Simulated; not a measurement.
Cartesian coordinates in Å:
```
F -2.3306 -1.3183 1.3594
C -1.5437 -0.2041 1.5539
C -0.4938 -0.0720 0.4924
C 0.4009 0.9918 0.5538
C 1.3798 1.1423 -0.4133
C 1.4754 0.2286 -1.4542
C 0.5862 -0.8317 -1.5178
C -0.3962 -0.9835 -0.5486
H -2.2030 0.6706 1.5562
H -1.0833 -0.2916 2.5439
H 0.3319 1.7095 1.3661
H 2.0714 1.9750 -0.3552
H 2.2416 0.3449 -2.2119
H 0.6548 -1.5495 -2.3274
H -1.0914 -1.8120 -0.5971
```

The species carries charge 0 and has multiplicity 1.

(1) List the PBE/def2-TZVPP orbital energies in eV. (An estimate is asked.)

## Answers

(1) Computed: Occupied: -659.75, -271.05, -269.38, -269.13, -269.11, -269.06, -269.02, -269.01, -29.94, -21.51, -19.25, -18.54, -17.01, -15.05, -14.54, -13.02, -12.28, -12.06, -11.40, -10.85, -10.69, -10.26, -9.22, -8.86, -8.27, -8.18, -7.95, -6.42, -6.19. Lowest empty: -1.29, -1.14, 0.74, 0.89, 1.15, 1.79, 1.98, 2.07.
